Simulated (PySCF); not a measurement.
**Electronic structure of U⁷⁴⁺ (uranium, charge +74) at the UHF level**

Configuration: [Ar], closed-shell 1S. Calculation: PySCF 2.14, in an even-tempered Gaussian basis (17 s from 25 bohr⁻², ratio 2.5; 13 p from 33 bohr⁻², ratio 2.5; 4 d from 130 bohr⁻², ratio 2.7; 4 f from 200 bohr⁻², ratio 2.7); scalar relativity by spin-free X2C-1e.

```json
{
  "Total energy": "-21301.971444 hartree",
  "One-electron energy": "-23063.6986 hartree",
  "Hartree (Coulomb) energy": "2007.8197 hartree",
  "Exchange energy": "-246.0925 hartree",
  "⟨S²⟩": "0.0000",
  "⟨L²⟩": "0.000",
  "Sum of ⟨r⟩": "1.570 bohr",
  "Sum of ⟨r²⟩": "0.2106 bohr²"
}
```

| shell | electrons | mean orbital energy (hartree) | rms radius, mean of both spins (bohr) |
| --- | --- | --- | --- |
| 1s | 2 | -4510.56258 | 0.0153 |
| 2s | 2 | -1034.60327 | 0.0613 |
| 2p | 6 | -904.45911 | 0.0576 |
| 3s | 2 | -406.58952 | 0.149 |
| 3p | 6 | -368.32981 | 0.152 |

Spin-orbit coupling, which splits the p, d and f shells strongly at this Z, is absent.

Densities and radii are taken from the X2C orbitals without a picture-change correction, which distorts them close to the nucleus.

Spin-orbit constants ζ (cm⁻¹) from the X2C one-electron operator on these orbitals: bare nucleus, nucleus screened by l(l+1)(2l+1)/3 electrons, and screened by the Breit-Pauli mean field of the electrons.

| shell | bare | screened nucleus | mean field |
| --- | --- | --- | --- |
| 2p | 18540000 | 18130000 | 18030000 |
| 3p | 4924000 | 4817000 | 4796000 |
